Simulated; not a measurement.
A set of 12 reactions (ligand exchange), with CCSD(T)/CBS values in kJ/mol:

```
                                                                    reaction      ΔE
              `N[SiH2][SiH](F)[SiH3]` + HCl → `F[SiH]([SiH3])Cl` + `N[SiH3]`  -112.7
                          `N#C[O][InH][F]` + H₂Se → `[F][InH][SeH]` + `N#CO`   -49.3
   `[AlH2][SiH2][SiH2]Cl` + `C=C=C=N` → `C=C=C=[N][AlH2]` + `[SiH3][SiH2]Cl`   -78.2
                                  `CB(Cl)N=C=O` + HCl → `O=C=NB(Cl)Cl` + CH₄   -68.6
                                      `N[SiH2]I` + CH₃SH → `CS[SiH2]I` + NH₃    -9.0
                                          `[F][Au]` + H₂S → `[SH][Au]` + H–F  -168.4
`O=C[CH2][GeH3]` + `[CH3][Al]([OH])[F]` → `[CH3][Al]([F])[O][GeH3]` + `CC=O`   -42.3
`C=[C]([AlH2])[GeH3]` + `F[SiH]1CN1` → `F[SiH]1C[N]1[GeH3]` + `C=[CH][AlH2]`   -30.4
                           `C=C(F)[SiH2]Cl` + `CCN` → `CCN[SiH2]Cl` + `C=CF`   -73.8
                      `C[C](=N)[InH][Cl]` + H₂Se → `[Cl][InH][SeH]` + `CC=N`  -128.0
                   `[SiH3][SiH2]N[SiH2]Cl` + NH₃ → `N[SiH2]N[SiH2]Cl` + SiH₄   -67.5
                         `Cl[Si](Br)(Br)Br` + HBr → `Br[Si](Br)(Br)Br` + HCl     2.7
```

Computed with an electronic-structure code on PBE0-D4/def2-TZVP structures; ΔE is electronic, products minus reactants. CCSD(T)/CBS is the MP2 limit (def2-TZVPP, def2-QZVPP) plus CCSD(T) − MP2 in def2-TZVPP, frozen cores. This one scheme is used for every species. DFT in def2-TZVPP. B3LYP here is the variant with VWN-RPA as its local correlation; programs differ in this. def2 core potentials past Kr. For Au, Br, Ge, I, In, Se outer-core shells are correlated without core-valence functions, which leaves a few kJ/mol of doubt a bond. Scalar relativity is left out up to krypton. Each species was taken in one conformer, which may not be the lowest. Close contacts that the SMILES don't draw, and that count in the energies: Cl···Al 2.53 Å in `[AlH2][SiH2][SiH2]Cl`.

Task: Give the mean, mean absolute and largest difference (level minus CCSD(T)/CBS, kJ/mol) for: PBE0-D4, B3LYP-D4, B2PLYP, PBE, B3LYP, MP2/def2-TZVPP, SCS-MP2/def2-TZVPP, CCSD/def2-TZVPP, HF/def2-QZVPP, MP2/def2-QZVPP, SCS-MP2/def2-QZVPP, HF/CBS(def2), MP2/CBS(def2), CCSD/CBS(def2). (An estimate is asked.)

Result: Computed: 
```csv
level,mean,mean absolute,largest
PBE0-D4,3.3,5.5,13.4
B3LYP-D4,0.8,5.2,19.9
B2PLYP,-1.8,6.4,-17.9
PBE,6.4,7.9,15.8
B3LYP,0.1,7.6,24.4
MP2/def2-TZVPP,-5.4,5.8,-21.5
SCS-MP2/def2-TZVPP,-4.3,6.2,-18.0
CCSD/def2-TZVPP,0.0,4.0,10.5
HF/def2-QZVPP,-7.7,20.8,43.2
MP2/def2-QZVPP,-6.0,6.0,-24.5
SCS-MP2/def2-QZVPP,-4.8,6.2,-18.3
HF/CBS(def2),-7.7,21.0,43.5
MP2/CBS(def2),-6.4,6.9,-28.1
CCSD/CBS(def2),-1.0,2.7,-5.3
```

The largest T1 diagnostic in the set is 0.030, for `[F][Au]` (customary mark 0.02).

CCSD(T)/CBS is a level of theory with its own doubt, and the functionals carry their triple-zeta basis error, so these figures describe this set and don't rank the functionals.

Wall times of runs on species here (2 to 13 atoms): PBE0-D4/def2-TZVPP single point (44 runs), 0.15 to 11 s each on 2 to 4 threads; B3LYP-D4/def2-TZVPP single point (44 runs), 0.25 to 15 s each on 2 to 4 threads; CCSD(T)/def2-QZVPP single point (14 runs), 0.75 to 49 s each on 2 to 4 threads, plus one NVIDIA H100 GPU for 3 of the runs; PBE0-D4/def2-TZVP relaxation (44 runs), 0.6 s to 3 min each on 2 to 4 threads, plus one NVIDIA H100 GPU for 2 of the runs; CCSD(T)/def2-TZVPP single point (44 runs), 0.25 s to 8.8 min each on 2 to 4 threads, plus one NVIDIA H100 GPU for 3 of the runs; PBE0-D4/def2-TZVP vibrational analysis (37 runs), 1.2 s to 6.3 min each on 2 to 4 threads, plus one NVIDIA H100 GPU for 2 of the runs. They ran on various AMD EPYC, Arm Neoverse and Intel Xeon processors (where recorded). Some hosts and some GPUs were shared, and the program was a development build.
